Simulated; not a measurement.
Correlation energies of `N=C(F)[SiH3]` by basis set

```xyz
8

N     1.651    0.691    0.608
C     0.908    0.105   -0.206
F     1.477   -0.343   -1.343
Si   -0.950   -0.290   -0.140
H     1.129    0.988    1.428
H    -1.135   -1.759   -0.215
H    -1.455    0.240    1.150
H    -1.625    0.369   -1.282
```

The species carries charge 0 and has multiplicity 1. Geometry: relaxed with PBE0-D4/def2-TZVP. It is one conformer, not always the lowest. Frozen core, restricted reference, the Gaussian-basis code of the program. CBS rows extrapolate triple and quadruple zeta; past MP2 they add the triple-zeta difference.

| basis | HF (Eh) | MP2 corr. | CCSD corr. | (T) | CCSD(T) total |
| --- | --- | --- | --- | --- | --- |
| def2-SVP | -482.74435 | -0.57551 | -0.61225 | -0.01775 | -483.37435 |
| def2-TZVPP | -483.08690 | -0.73096 | -0.76060 | -0.02985 | -483.87735 |
| def2-QZVPP | -483.10476 | -0.78888 | – | – | – |
| CBS(def2) | -483.10722 | -0.83179 | -0.86143 | as TZ | -483.99850 |

Wall times of runs on this molecule (8 atoms): PBE0-D4/def2-SVP single point, 0.75 s; PBE0-D4/def2-TZVPP single point, 2.2 s; PBE0-D4/def2-TZVP relaxation, 19 s; PBE0-D4/def2-TZVP vibrational analysis, 77 s. They ran on 2 threads of Arm Neoverse V2. The hosts were shared with other jobs. The program was a development build.
